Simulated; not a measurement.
Values are calculated unless marked as measured or tabulated.
Am+, 94 electrons, occupied as [Rn] 5f7.5 6d0.5 (fractional occupations, a model configuration).

Level of theory: scalar-relativistic Kohn-Sham, PBEsol, spin-polarised, spherical densities, finite nucleus; open shells are filled with parallel spins first (spin-orbit coupling, left out, can overturn this in heavy ions); Fermi nuclear charge, rms radius 5.9048 fm (a radial shooting solver on a logarithmic mesh with Libxc functionals).

Energy parts (hartree):
part                       energy
total                 -30358.7610
kinetic                36143.1081
electron-nucleus      -77255.9885
Hartree                11247.4039
exchange-correlation    -493.2845

Orbitals (lengths in bohr, moments of r in powers of bohr):
orbital,occ.,eigenvalue (hartree),<r^4>,<r^2>,<r>
1s up,1,-4606.993,1.651e-07,0.0002391,0.01302
1s down,1,-4606.994,1.651e-07,0.0002391,0.01302
2s up,1,-872.2668,0.00002224,0.003555,0.05461
2s down,1,-872.2659,0.00002224,0.003555,0.05461
2p up,3,-716.9504,0.00002090,0.003232,0.05132
2p down,3,-716.9495,0.00002089,0.003232,0.05132
3s up,1,-222.5657,0.0007829,0.02277,0.1410
3s down,1,-222.5423,0.0007828,0.02277,0.1410
3p up,3,-179.7629,0.0009556,0.02472,0.1459
3p down,3,-179.7384,0.0009555,0.02471,0.1459
3d up,5,-144.2964,0.0007408,0.02064,0.1329
3d down,5,-144.2770,0.0007406,0.02063,0.1329
4s up,1,-57.79257,0.01556,0.1044,0.3042
4s down,1,-57.77658,0.01556,0.1044,0.3042
4p up,3,-43.81917,0.02193,0.1228,0.3289
4p down,3,-43.80531,0.02192,0.1228,0.3289
4d up,5,-30.34647,0.02728,0.1334,0.3406
4d down,5,-30.33118,0.02724,0.1334,0.3406
4f up,7,-16.29778,0.02982,0.1301,0.3339
4f down,7,-16.27450,0.02971,0.1300,0.3338
5s up,1,-13.07540,0.2700,0.4393,0.6270
5s down,1,-12.99915,0.2674,0.4373,0.6255
5p up,3,-8.69001,0.4504,0.5620,0.7077
5p down,3,-8.59095,0.4453,0.5588,0.7056
5d up,5,-4.23546,0.9101,0.7759,0.8265
5d down,5,-4.11438,0.9014,0.7712,0.8237
5f up,7,-0.26804,15.96,2.429,1.376
5f down,0.5,-0.14718,34.64,3.075,1.497
6s up,1,-2.04268,6.766,2.162,1.390
6s down,1,-1.91708,7.042,2.199,1.401
6p up,3,-1.02599,18.33,3.466,1.752
6p down,3,-0.92680,19.99,3.598,1.783
6d up,0.5,-0.21808,270.8,11.96,3.171
6d down,0,-0.16877,413.6,14.53,3.475

The highest occupied level is 5f down at -4.005 eV. The configuration is held as typed, so some empty levels lie below it. The spin density at the nucleus is -24.23 e/bohr^3 (1s 0.05, 2s -2.66, 3s -15.98, 4s 14.30, 5s -65.01, 6s 45.07). Summed over all electrons, <r^2> = 66.58 bohr^2, which gives a Langevin (diamagnetic) susceptibility term of -52.7 x 10^-6 cm^3/mol. Spin moment in Bohr magnetons: 7.

Run on one thread of a shared host, so times are rough (Arm Neoverse N1): 0.46 s of CPU time, 0.46 s wall, 15 iterations on 2360 mesh points.
